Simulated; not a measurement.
**A geometry optimisation of C9H12F3Os− with r2SCAN-D4/def2-SVPD**

The starting geometry of this gas-phase singlet was optimised with GFN2-xTB.

```
atom    x (Å)    y (Å)    z (Å)
   C   1.5907  -1.6523   2.6059
   C   0.7511  -1.6684   1.5834
   C  -1.1781   0.7255  -1.3907
   C  -0.3575   1.6866  -0.8323
   C   1.8694   0.3007   0.1513
   C   2.7666   1.1101   0.6901
   C  -0.8124  -0.1242  -2.5044
   C   0.3422  -0.1200  -3.1814
   C  -0.5643   0.7328   1.9670
   F  -1.3778  -1.6581  -0.1014
   F  -0.4681   0.4255   3.2845
   F  -1.3409   1.8735   1.9981
  Os  -0.0908  -0.2053   0.4140
   H   1.9431  -0.7328   3.0456
   H   1.9682  -2.5597   3.0686
   H   0.4584  -2.6645   1.2284
   H  -2.2305   0.7115  -1.1196
   H  -0.7971   2.4836  -0.2480
   H   0.5626   1.9695  -1.3292
   H   2.2300  -0.3121  -0.7001
   H   3.7922   1.1796   0.3355
   H   2.5281   1.7486   1.5258
   H  -1.5783  -0.8309  -2.8090
   H   1.1511   0.5552  -2.9536
   H   0.5183  -0.8077  -3.9940
```

Problem. Predict what becomes of its bonds when it is optimised with r2SCAN-D4/def2-SVPD.

Solution. It keeps its bonds.

The energy falls by 0.32 eV over 30 steps:

```
step  E − E(last) (eV)
   1             0.316
   4             0.060
   7             0.034
  11             0.023
  14             0.019
  17             0.012
  20             0.005
  24             0.000
  27             0.000
  30             0.000
```

Final geometry (Å):

```json
{"atom": "C", "x (Å)": "1.6683", "y (Å)": "-1.7456", "z (Å)": "2.7142"}
{"atom": "C", "x (Å)": "0.7969", "y (Å)": "-1.7434", "z (Å)": "1.6890"}
{"atom": "C", "x (Å)": "-1.0417", "y (Å)": "0.7116", "z (Å)": "-1.3375"}
{"atom": "C", "x (Å)": "0.0697", "y (Å)": "1.5100", "z (Å)": "-1.0040"}
{"atom": "C", "x (Å)": "2.0295", "y (Å)": "0.4421", "z (Å)": "0.4947"}
{"atom": "C", "x (Å)": "2.6745", "y (Å)": "1.3439", "z (Å)": "1.2545"}
{"atom": "C", "x (Å)": "-1.1011", "y (Å)": "-0.1397", "z (Å)": "-2.5301"}
{"atom": "C", "x (Å)": "-0.3336", "y (Å)": "-0.0336", "z (Å)": "-3.6323"}
{"atom": "C", "x (Å)": "-0.5661", "y (Å)": "0.7057", "z (Å)": "1.6588"}
{"atom": "F", "x (Å)": "-0.6777", "y (Å)": "-1.9594", "z (Å)": "-0.5003"}
{"atom": "F", "x (Å)": "-0.5852", "y (Å)": "0.5145", "z (Å)": "2.9934"}
{"atom": "F", "x (Å)": "-1.3850", "y (Å)": "1.8056", "z (Å)": "1.5110"}
{"atom": "Os", "x (Å)": "0.1493", "y (Å)": "-0.3018", "z (Å)": "0.3280"}
{"atom": "H", "x (Å)": "2.2288", "y (Å)": "-0.8496", "z (Å)": "3.0032"}
{"atom": "H", "x (Å)": "1.8550", "y (Å)": "-2.6514", "z (Å)": "3.3074"}
{"atom": "H", "x (Å)": "0.2916", "y (Å)": "-2.7009", "z (Å)": "1.4698"}
{"atom": "H", "x (Å)": "-2.0052", "y (Å)": "0.9266", "z (Å)": "-0.8613"}
{"atom": "H", "x (Å)": "-0.0420", "y (Å)": "2.4068", "z (Å)": "-0.3938"}
{"atom": "H", "x (Å)": "0.9405", "y (Å)": "1.5217", "z (Å)": "-1.6659"}
{"atom": "H", "x (Å)": "2.6421", "y (Å)": "-0.0901", "z (Å)": "-0.2639"}
{"atom": "H", "x (Å)": "3.7482", "y (Å)": "1.5320", "z (Å)": "1.1328"}
{"atom": "H", "x (Å)": "2.1584", "y (Å)": "1.9112", "z (Å)": "2.0358"}
{"atom": "H", "x (Å)": "-1.8289", "y (Å)": "-0.9562", "z (Å)": "-2.4788"}
{"atom": "H", "x (Å)": "0.4079", "y (Å)": "0.7630", "z (Å)": "-3.7429"}
{"atom": "H", "x (Å)": "-0.4180", "y (Å)": "-0.7563", "z (Å)": "-4.4472"}
```

No frequencies were run, so the end isn't proven a minimum. Atoms past krypton carry core potentials, without spin–orbit terms. Run with an electronic-structure code, 2.2 min on 8 threads of Intel(R) Xeon(R) 6975P-C (Granite Rapids), with other jobs on the host.
